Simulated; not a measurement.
`[BH2][Al]([CH3])[CH2]C` + `BNC` → `BN(B)C` + `C[CH2][AlH][CH3]`  (cleavage of the B–Al bond)

Gas-phase electronic energies from the program, PBE0-D4/def2-TZVP geometries. CCSD(T)/CBS is the MP2 limit (def2-TZVPP, def2-QZVPP) plus CCSD(T) − MP2 in def2-TZVPP, frozen cores. This one scheme is used for every species. Functionals use def2-TZVPP. B3LYP here is the variant with VWN-RPA as its local correlation; programs differ in this. Each species was taken in one conformer, which may not be the lowest.

(1) Is it downhill or uphill in electronic energy at CCSD(T)/CBS, and by how much? (An estimate is asked.)

(2) What do these levels give: B3LYP, CCSD/def2-TZVPP, HF/def2-QZVPP, MP2/def2-QZVPP, SCS-MP2/def2-QZVPP, CCSD/CBS(def2)? (Estimate.)

Largest T1 diagnostic among the species: 0.012.

Answers

(1) The calculation gave: Downhill: ΔE = -130.0 kJ/mol.

(2) The program gave: B3LYP -127.4, CCSD/def2-TZVPP -129.2, HF/def2-QZVPP -136.1, MP2/def2-QZVPP -140.3, SCS-MP2/def2-QZVPP -137.8, CCSD/CBS(def2) -129.2 kJ/mol.

The D4 term adds −3.2 kJ/mol with B3LYP and −1.4 kJ/mol with PBE0; it sums over pairs of atoms, weighted by their polarisabilities, and B3LYP, whose exchange is more repulsive, gets the larger term. From PBE to PBE0 (25 % exact exchange), in def2-TZVPP and without D4, ΔE moves by −4.6 kJ/mol.

Wall-clock times of runs on species here (9 to 15 atoms): PBE0-D4/def2-TZVPP single point (4 runs), 0.85 to 3.7 s each; PBE0-D4/def2-TZVP vibrational analysis (3 runs), 28 s to 2 min each. They ran on 2 to 4 threads of various AMD EPYC, Arm Neoverse and Intel Xeon processors. The hosts were shared, and the program was a development build.
